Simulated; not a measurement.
The numbers below are computed, except where a source is named.
All-electron atom: Am+ in [Rn] 5f7 7s1.

Code: a radial shooting solver on a logarithmic mesh with Libxc functionals. Model: scalar-relativistic Kohn-Sham, r2SCAN, spin-polarised, spherical densities, finite nucleus; open shells are filled with parallel spins first (spin-orbit coupling, left out, can overturn this in heavy ions); meta-GGA in the generalised Kohn-Sham scheme; Fermi nuclear charge, rms radius 5.9048 fm.

Energy parts (eV):
| part | energy |
|---|---|
| total | -826403.32 |
| kinetic | 984078.11 |
| electron-nucleus | -2102687.65 |
| Hartree | 305832.65 |
| exchange-correlation | -13626.44 |

Orbitals (lengths in bohr, moments of r in powers of bohr; r(max) is where P^2 peaks):
orbital	occ.	eigenvalue (eV)	r(max)	<r^2>
1s up	1	-125543.4	0.007661	0.0002390
1s down	1	-125543.4	0.007661	0.0002390
2s down	1	-23807.69	0.04594	0.003553
2s up	1	-23807.68	0.04594	0.003553
2p up	3	-19560.83	0.03961	0.003232
2p down	3	-19560.83	0.03961	0.003232
3s up	1	-6092.436	0.1302	0.02273
3s down	1	-6091.393	0.1302	0.02273
3p up	3	-4918.590	0.1338	0.02469
3p down	3	-4917.498	0.1338	0.02469
3d up	5	-3944.777	0.1097	0.02065
3d down	5	-3943.949	0.1096	0.02064
4s up	1	-1593.288	0.2896	0.1042
4s down	1	-1592.790	0.2896	0.1042
4p up	3	-1208.939	0.3107	0.1224
4p down	3	-1208.617	0.3108	0.1224
4d up	5	-836.8082	0.3136	0.1332
4d down	5	-836.4086	0.3137	0.1332
4f up	7	-449.6154	0.2713	0.1302
4f down	7	-448.7522	0.2715	0.1300
5s up	1	-363.8697	0.5989	0.4428
5s down	1	-360.9039	0.5971	0.4390
5p up	3	-244.2761	0.6662	0.5645
5p down	3	-240.0735	0.6636	0.5589
5d up	5	-121.0885	0.7483	0.7766
5d down	5	-115.8070	0.7447	0.7705
6s up	1	-59.6133	1.268	2.147
6s down	1	-55.0313	1.278	2.238
6p up	3	-30.9103	1.523	3.365
6p down	3	-27.7010	1.545	3.515
5f up	7	-10.1827	0.9560	2.160
7s up	1	-9.5311	3.271	15.27
6d up	0	-7.1087	2.291	10.34
7p up	0	-5.1182	4.188	24.58
5f down	0	-4.9644	0.9559	2.696

The highest occupied level is 7s up at -9.531 eV. The electron density at the nucleus is 8.749e+06 e/bohr^3 (large components only). Spin moment in Bohr magnetons: 8. For comparison, the ionisation energy in NIST's Atomic Spectra Database is 11.7 eV (semi-empirical). In exact Kohn-Sham theory the highest level is minus the ionisation energy, but local and semilocal functionals leave it too shallow, through self-interaction and a potential that decays too fast; potentials with the right tail come closer. The density falls to 0.001 e/bohr^3 at r = 4.51 bohr. The spin density at the nucleus is 210.2 e/bohr^3 (1s 1.1, 2s -1.1, 3s -30.2, 4s 39.2, 5s -128.2, 6s 114.4, 7s 215.1).

Cost: the calculation behind this took 0.3 s of wall time on one thread (processor not recorded).
